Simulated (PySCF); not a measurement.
One change at a time: excitation energies

Theory: TDDFT wB97X-D/def2-SVPD, vertical, gas phase, core orbitals frozen in the response, def2 core potentials past Kr in PySCF 2.14.0, density-fitted response routines. Geometries: PBE0-D3(BJ)/def2-SVP; one conformer of each isolated species. Triplets are in the Tamm–Dancoff approximation. Atoms past krypton carry core potentials; spin–orbit coupling is left out.

Parent: SnH2MeCl (`[H][Sn]([H])([CH3])[Cl]`), with lowest singlet excitation energy 6.49 eV, lowest triplet energy 6.09 eV, LUMO energy 0.93 eV, S1–T1 gap 0.40 eV. Its spectrum: 6.49 eV (f 0.022); 6.55 eV (f 0.023); 7.60 eV (f 0.028); 7.80 eV (f 0.002); 7.80 eV (f 0.016).

Shifts from the parent:

```csv
change,SMILES,Δ S1 (eV),Δ T1 (eV),Δ LUMO (eV),Δ S1−T1 (eV)
one ligand: Cl to NEt2,[H][Sn]([H])([CH3])[N](CC)CC,-1.24,-1.25,+0.87,+0.01
one ligand: Cl to NHtBu,[H][Sn]([H])([CH3])[NH]C(C)(C)C,-0.74,-0.83,+0.81,+0.09
one ligand: Cl to SiMe3,[H][Sn]([H])([CH3])[Si](C)(C)C,-0.09,-0.29,+0.74,+0.20
one ligand: Cl to NHiPr,[H][Sn]([H])([CH3])[NH]C(C)C,-0.75,-0.86,+0.83,+0.11
one ligand: Cl to vinyl,[H][Sn]([H])([CH3])[CH]=C,-0.28,-1.74,+0.45,+1.46
one ligand: Cl to NMeEt,[H][Sn]([H])([CH3])[N](C)CC,-1.14,-1.22,+0.85,+0.09
one ligand: Cl to I,[H][Sn]([H])([CH3])[I],-1.47,-1.48,-0.53,+0.01
one ligand: Cl to SiH3,[H][Sn]([H])([CH3])[SiH3],+0.32,+0.01,+0.53,+0.31
```

Question: Predict the same shifts for this change: one ligand: Cl to Ph (`[H][Sn]([H])([CH3])[c]1ccccc1`).

Answer: Δ lowest singlet excitation energy -1.08 eV, Δ lowest triplet energy -1.92 eV, Δ LUMO energy +0.22 eV, Δ S1–T1 gap +0.84 eV. Spectrum: 5.41 eV (f 0.000); 6.06 eV (f 0.069); 6.41 eV (f 0.011); 6.56 eV (f 0.001); 6.85 eV (f 0.918). S1 falls most with one ligand: Cl to I (-1.47 eV), and it rises most with one ligand: Cl to SiH3 (+0.32 eV). S1 is simply the lowest singlet of each species and needn't be the same kind of state throughout. Over these 9 changes the shifts of S1 and of the HOMO–LUMO gap correlate with r = 0.88.

Lowest levels of each derivative:
- `[H][Sn]([H])([CH3])[N](CC)CC`: 5.25 eV (f 0.019); 5.72 eV (f 0.009); 5.92 eV (f 0.033)
- `[H][Sn]([H])([CH3])[c]1ccccc1`: 5.41 eV (f 0.000); 6.06 eV (f 0.069); 6.41 eV (f 0.011)
- `[H][Sn]([H])([CH3])[NH]C(C)(C)C`: 5.75 eV (f 0.051); 6.18 eV (f 0.012); 6.47 eV (f 0.004)
- `[H][Sn]([H])([CH3])[Si](C)(C)C`: 6.40 eV (f 0.059); 6.74 eV (f 0.054); 6.87 eV (f 0.066)
- `[H][Sn]([H])([CH3])[NH]C(C)C`: 5.74 eV (f 0.036); 6.15 eV (f 0.016); 6.42 eV (f 0.006)
- `[H][Sn]([H])([CH3])[CH]=C`: 6.21 eV (f 0.003); 7.02 eV (f 0.355); 7.32 eV (f 0.017)
- `[H][Sn]([H])([CH3])[N](C)CC`: 5.35 eV (f 0.024); 5.74 eV (f 0.039); 5.92 eV (f 0.006)
- `[H][Sn]([H])([CH3])[I]`: 5.02 eV (f 0.029 summed over 2 states); 6.78 eV (f 0.080 summed over 2 states); 6.84 eV (f 0.117)
- `[H][Sn]([H])([CH3])[SiH3]`: 6.81 eV (f 0.048); 7.04 eV (f 0.029); 7.19 eV (f 0.155)

Run times: 10 timed runs behind this (TDDFT wB97X-D/def2-SVPD; inputs of 8 to 22 atoms) needed 18 s to 4.8 min of wall time each (median 2.7 min), on one thread of AMD EPYC or Intel Xeon at 2.5 GHz (where recorded). Some hosts were shared with other jobs, which can slow a run.
